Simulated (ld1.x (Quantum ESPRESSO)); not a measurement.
Plane-wave convergence, TM potential for At (Z = 85)

```
Element                 : astatine
Generator               : ld1.x (Quantum ESPRESSO) 7.5
Type                    : norm-conserving Troullier–Martins (Kleinman–Bylander form)
Functional              : PBE
Relativity              : scalar-relativistic
Frozen core             : [Kr] 4d10 4f14
Valence charge          : 25
Reference configuration : 5s2 5p6 5d10 6s2 6p5
Partial waves           : 5s (bound): rc 1.38 bohr; 5p (bound): rc 1.25 bohr; 5d (bound): rc 1.10 bohr
Local potential         : all-electron potential smoothed inside 1.05 bohr (lloc = -2)
Core correction         : Bessel-smoothed model core inside 0.55 bohr
```

Occupied shells without a wave of their own: 6p, 6s. They enter only through the test configuration that unscreens the potential, and ld1.x also counts them in the model core charge.

The pseudo-atom Hamiltonian at the reference potential is diagonalised in spherical Bessel functions j_l(qr) that vanish at 20 bohr, with q² up to the cutoff. All-electron valence levels (Ry): 5s -13.7093, 6s -1.4240, 5p -8.5867, 6p -0.4900, 5d -2.9123.

Q: How do the lowest levels (Ry) of each channel move with the cutoff, and are there ghosts?

A:

```tsv
cutoff (Ry)	s #1	s #2	p #1	p #2	p #3	d #1	d #2	f #1	Σ f·Δε (mRy)
8	-12.3863	-0.9611	-4.6814	-0.1127	0.0511	-0.4394	0.0663	0.1138	54403.5
15	-13.5055	-1.4555	-7.4152	-0.3144	0.0340	-1.3366	0.0622	0.1138	24792.8
30	-13.6028	-1.7288	-8.5102	-0.4929	0.0252	-2.6019	0.0587	0.1138	3936.3
45	-13.6872	-1.7522	-8.5294	-0.5056	0.0246	-2.8849	0.0576	0.1138	712.0
70	-13.7037	-1.7663	-8.5761	-0.5070	0.0245	-2.9073	0.0575	0.1138	139.4
100	-13.7084	-1.7713	-8.5847	-0.5076	0.0245	-2.9111	0.0575	0.1138	27.7
160	-13.7092	-1.7716	-8.5867	-0.5078	0.0245	-2.9122	0.0575	0.1138	1.4
230	-13.7093	-1.7716	-8.5867	-0.5078	0.0245	-2.9123	0.0575	0.1138	0.0
400	-13.7093	-1.7716	-8.5867	-0.5078	0.0245	-2.9123	0.0575	0.1138	0.0
```

Result: no extra level below or beside the all-electron valence levels (s, p, d, f tested); 10 mRy is reached at 140 Ry and 1 mRy at 180 Ry.

The potential misses its own reference levels by up to 4.7 eV, so it is not fit for use. ld1.x takes every shell without a wave as core, so the model core holds the 6p, 6s electrons as well and exchange and correlation see them twice. This cancels in the reference configuration, but the file is broken for other ones, and its errors say nothing about a proper core correction. Its largest configuration-test error is -5378 meV.

Run time: the calculation behind this took 1.6 s of wall time on one thread (processor not recorded).
